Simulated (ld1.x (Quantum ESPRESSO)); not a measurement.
# Scattering properties, TM potential for francium

- Element: Fr (Z = 87)
- Generator: ld1.x (Quantum ESPRESSO) 7.5
- Type: norm-conserving Troullier–Martins (Kleinman–Bylander form)
- Functional: LDA (PZ)
- Relativity: fully relativistic
- Frozen core: [Rn]
- Valence charge: 1
- Reference configuration: 6d0 7s0 7p1
- Partial waves: 7s (bound, empty): rc 3.70 bohr; 7p (bound): rc 4.10 bohr; 5f channel at -0.2 Ry: rc 3.95 bohr; 6d (bound, empty): rc 4.20 bohr
- Local potential: the d channel
- Core correction: Bessel-smoothed model core, default radius (core density twice the valence density)

Open shells are filled in proportion to 2j + 1 (rel_dist='average').

The phase is arctan(r·u′/u) with u = r·R(r), unwrapped; energies in Ry, scanned from -2 to 5 Ry. A pole is an energy at which the radial function vanishes at the test radius. The pseudo phase is shifted by a multiple of π to meet the all-electron one at the reference energy, and phase errors are pseudo minus all-electron; the curves can meet again beyond the range given. Levels narrower than the energy grid can be missing from the lists of poles. Where the grid stepped over a known ghost or core level, its pole and its step of π were put in at the level’s energy.

```
channel  radius (bohr)  reference energy (Ry)  poles, all-electron      poles, pseudo  unbroken range about the reference energy with phases within 0.05 rad  phase error 1 Ry above the reference energy (rad)
      s           4.55                  -0.23           0.56, 3.75  -0.26, 0.61, 2.92                                                            -0.2 to 1.6                                             +0.013
   p1/2           4.55                  -0.11    -1.24, 1.11, 4.45   0.21, 1.71, 4.33                                                            -1.1 to 0.0                                             -2.978
   p3/2           4.55                  -0.09    -0.87, 1.43, 4.93               2.73                                                            -0.5 to 0.0                                             +0.404
   d3/2           4.55                  -0.09           0.30, 2.64         0.32, 2.56                                       not even at the reference energy                                             +0.022
   d5/2           4.55                  -0.08           0.34, 2.73         0.32, 2.56                                       not even at the reference energy                                             -0.038
   f5/2           4.55                  -0.20     0.57, 2.02, 4.82         0.67, 2.87                                                              below 0.2                                             +0.186
   f7/2           4.55                  -0.20     0.59, 2.05, 4.86         0.69, 2.89                                                              below 0.2                                             +0.167
```

Note: ghost state, extra bound levels that the all-electron valence spectrum of the same l lacks: s at -3.5 eV. A true bound ghost makes a file unfit for plane-wave use.

Phases in the f5/2 channel:

```
E (Ry)  all-electron  pseudo
 -2.00         1.424   1.424
 -1.76         1.415   1.415
 -1.52         1.405   1.405
 -1.28         1.392   1.392
 -1.04         1.376   1.376
 -0.80         1.355   1.355
 -0.56         1.325   1.325
 -0.32         1.278   1.278
 -0.08         1.188   1.189
  0.16         0.906   0.918
  0.40        -1.016  -0.797
  0.64        -1.664  -1.534
  0.88        -1.997  -1.734
  1.12        -3.315  -1.951
  1.36        -4.363  -2.610
  1.60        -4.573  -4.025
  1.84        -4.665  -4.424
  2.08        -4.725  -4.557
  2.32        -4.778  -4.626
  2.56        -4.838  -4.671
  2.80        -4.932  -4.704
  3.04        -5.165  -4.732
  3.28        -6.383  -4.759
  3.52        -7.452  -4.786
  3.76        -7.658  -4.818
  4.00        -7.740  -4.861
  4.24        -7.786  -4.926
  4.48        -7.819  -5.051
  4.72        -7.844  -5.409
  4.96        -7.867  -6.697
```

The run behind this took 2 s on one thread (processor not recorded).
